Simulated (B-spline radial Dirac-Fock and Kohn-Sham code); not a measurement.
X-ray scattering factor of Lr⁴³⁺

System: lawrencium as Lr⁴³⁺, 1s2 2s2 2p6 3s2 3p6 3d10 4s2 4p6 4d10 4f14.

Model: configuration-average Dirac-Fock orbitals. Program: a radial B-spline solver. f₀ is the Fourier transform of the spherical electron density, S the Waller-Hartree incoherent function, and s = sin θ/λ.

| s (Å⁻¹) | f₀ | S |
| --- | --- | --- |
| 0 | 60.000 | 0.000 |
| 0.06 | 59.914 | 0.060 |
| 0.08 | 59.847 | 0.106 |
| 0.09 | 59.806 | 0.134 |
| 0.11 | 59.711 | 0.200 |
| 0.13 | 59.597 | 0.279 |
| 0.16 | 59.391 | 0.421 |
| 0.2 | 59.053 | 0.653 |
| 0.24 | 58.643 | 0.934 |
| 0.29 | 58.033 | 1.350 |
| 0.35 | 57.166 | 1.938 |
| 0.42 | 55.980 | 2.734 |
| 0.51 | 54.208 | 3.908 |
| 0.61 | 51.963 | 5.369 |
| 0.74 | 48.717 | 7.437 |
| 0.9 | 44.414 | 10.108 |
| 1.08 | 39.478 | 13.108 |
| 1.31 | 33.497 | 16.735 |
| 1.59 | 27.288 | 20.711 |
| 1.92 | 21.840 | 24.839 |
| 2.32 | 17.643 | 29.266 |
| 2.81 | 14.747 | 34.020 |
| 3.4 | 12.547 | 38.716 |

f₀ starts at the number of electrons, 60, and has fallen to half at s ≈ 1.47 Å⁻¹. The sum of ⟨r²⟩ over the electrons is 3.249 bohr².

Values without a named source are computed, but for edge energies of neutral atoms, which are taken from tables.
